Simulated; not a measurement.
All-electron atom: Ar4+ in [Ne] 3s2 3p1 4f1 (not the ground configuration).

All-electron calculation, non-relativistic Kohn-Sham, TPSS, spin-unpolarised, spherical densities, point nucleus; meta-GGA in the generalised Kohn-Sham scheme. Program: a radial shooting solver on a logarithmic mesh with Libxc functionals.

Energy parts (hartree):
total: -520.31912
kinetic: 519.84821
electron-nucleus: -1199.36020
Hartree: 187.69028
exchange-correlation: -28.49742

Orbitals (lengths in bohr, moments of r in powers of bohr; r(90%) holds 90 % of the orbital's charge):
| orbital | occ. | eigenvalue (hartree) | <r> | r(90%) | <r^4> |
|---|---|---|---|---|---|
| 1s | 2 | -117.6447 | 0.08611 | 0.154 | 0.0002550 |
| 2s | 2 | -13.87032 | 0.4135 | 0.644 | 0.07297 |
| 2p | 6 | -11.45459 | 0.3745 | 0.619 | 0.06323 |
| 3s | 2 | -3.29478 | 1.229 | 1.80 | 4.487 |
| 3p | 1 | -2.68963 | 1.292 | 1.93 | 5.865 |
| 4f | 1 | -0.69120 | 3.413 | 5.00 | 259.2 |

The highest occupied level is 4f at -18.808 eV. The density falls to 0.001 e/bohr^3 at r = 4.22 bohr. Virial ratio -V/T = 2.00091. Summed over all electrons, <r^2> = 19.91 bohr^2, which gives a Langevin (diamagnetic) susceptibility term of -15.8 x 10^-6 cm^3/mol. The electron density at the nucleus is 3859 e/bohr^3.

Cost: the run behind this took 0.11 s of wall time on one thread (processor not recorded).
